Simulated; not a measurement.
Reactions of C2H4SiZn (`[ZnH][C]1=C[SiH2]1`).

Isolated molecules relaxed with PBE0-D4/def2-TZVP; ΔE leaves out vibrations. CCSD(T)/CBS is the MP2 limit (def2-TZVPP, def2-QZVPP) plus CCSD(T) − MP2 in def2-TZVPP, frozen cores. For Ge outer-core shells are correlated without core-valence functions, which leaves a few kJ/mol of doubt a bond. Scalar relativity is left out up to krypton. One conformer a species, not always the lowest.

Problem. Order these by ΔE at CCSD(T)/CBS, lowest first. (An estimate is asked.)
A. `[ZnH][C]1=C[SiH2]1` + `[OH][GeH3]` → `[ZnH][O][GeH3]` + `C1=C[SiH2]1`
B. `[ZnH][C]1=C[SiH2]1` + `O[SiH2]F` → `F[SiH2][O][ZnH]` + `C1=C[SiH2]1`
C. `[ZnH][C]1=C[SiH2]1` → `C=[C]1[SiH2][Zn]1`
D. `[ZnH][C]1=C[SiH2]1` + `NCF` → `FC[NH][ZnH]` + `C1=C[SiH2]1`
E. `[ZnH][C]1=C[SiH2]1` + `CS[SiH3]` → `C[S][ZnH]` + `[SiH3]C1=C[SiH2]1`
F. `[ZnH][C]1=C[SiH2]1` + `CCOCF` → `FC[O][ZnH]` + `CCC1=C[SiH2]1`
G. `[ZnH][C]1=C[SiH2]1` + `[NH2][GeH3]` → `[GeH3][NH]C1=C[SiH2]1` + `[ZnH2]`

Solution. F (-1.02 eV), B (-0.70 eV), A (-0.50 eV), E (-0.35 eV), D (-0.03 eV), G (+0.39 eV), C (+1.05 eV).

Largest T1 diagnostic: 0.022, for `C=[C]1[SiH2][Zn]1`.

Wall-clock times of runs on species here (3 to 13 atoms): PBE0-D4/def2-TZVPP single point (18 runs), 0.4 to 6 s each; PBE0-D4/def2-TZVP vibrational analysis (13 runs), 9 s to 4 min each. They ran on 2 to 4 threads of various AMD EPYC, Arm Neoverse and Intel Xeon processors (where recorded). Some hosts were shared, so the times are rough. The program was a development build.
